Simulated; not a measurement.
Saddle point of CH₆OSSi, closed shell (CH₆OSSi ([CH3][SiH]([OH])[SH]) → CH₄SSi ([CH3][SiH][S]) + H₂O (still joined by a long Si–O bond); bonds formed: O2–H4; bonds broken: S3–H4; bonds weakened to dative contacts: Si1–O2), PBE0-D4/def2-TZVP structure:

Si1  (-0.683, 0.167, -0.263)
O2  (0.642, 1.101, -1.102)
S3  (-0.991, -0.883, -1.979)
H4  (0.314, 0.353, -1.922)
H5  (-1.635, 1.224, 0.156)
C6  (0.095, -0.601, 1.240)
H7  (1.546, 0.949, -0.799)
H8  (0.906, -1.279, 0.966)
H9  (-0.660, -1.190, 1.768)
H10  (0.467, 0.158, 1.935)
(Å)

Energies are electronic, without zero-point energy. Barriers and step energies count from the start structure reached by relaxing down the imaginary mode; all methods use the PBE0-D4 structures, on which another method's saddle can fall below an end. Basis: def2-TZVPP, with def2-QZVPP for the basis limit; cores frozen in the correlated methods. B3LYP uses VWN-RPA correlation. Extrapolation: Hartree–Fock as exp(−7.88 √X), correlation as X^−2.97.

| method | barrier (kcal/mol) | step energy (kcal/mol) |
| --- | --- | --- |
| SPW92 | 28.28 | 29.55 |
| PBE-D4 | 32.37 | 30.64 |
| BLYP-D4 | 36.08 | 32.46 |
| r2SCAN-D4 | 35.43 | 32.95 |
| B97M-V | 37.61 | 32.53 |
| PBE0-D4 | 35.70 | 32.44 |
| B3LYP-D4 | 38.43 | 33.85 |
| r2SCAN0-D4 | 37.46 | 33.76 |
| BHLYP-D4 | 42.43 | 35.85 |
| CAM-B3LYP-D4 | 39.55 | 35.12 |
| wB97X-V | ? | 34.86 |
| wB97M-V | ? | 33.10 |
| B2PLYP | 38.55 | 33.90 |
| PBE-QIDH | ? | 33.62 |
| RPA on PBE | 39.59 | 34.93 |
| HF | 50.04 | 38.54 |
| MP2 | 37.23 | 33.24 |
| CCSD | 41.61 | 35.36 |
| CCSD(T) | 39.31 | 34.19 |

**Question.** Fill in the withheld barriers. (An estimate is asked for; the value comes from the calculation.)

**Answer.** Computed: PBE-QIDH 37.74; wB97M-V 37.96; wB97X-V 39.36 kcal/mol. Each is the energy of the saddle less that of the start structure, by the same method.

For comparison, the barrier by CCSD(T) at an estimated basis limit (MP2 extrapolated from triple and quadruple zeta, plus CCSD(T) − MP2 in triple zeta) is 38.57 kcal/mol.

No T1 diagnostic of these runs exceeds 0.013.

Labels in which every atom is bracketed show which atoms are joined, not bond orders.

For scale, one of the runs: CCSD(T)/def2-TZVPP, 230 basis functions, launched by `dft run in.yaml --threads 4 --pin off --events-out ev --progress --plain --max-ram 9574MiB`. The run took 63 s on 4 CPU threads of an Intel Xeon (shared host), with 3.8 GiB of host memory at its peak.
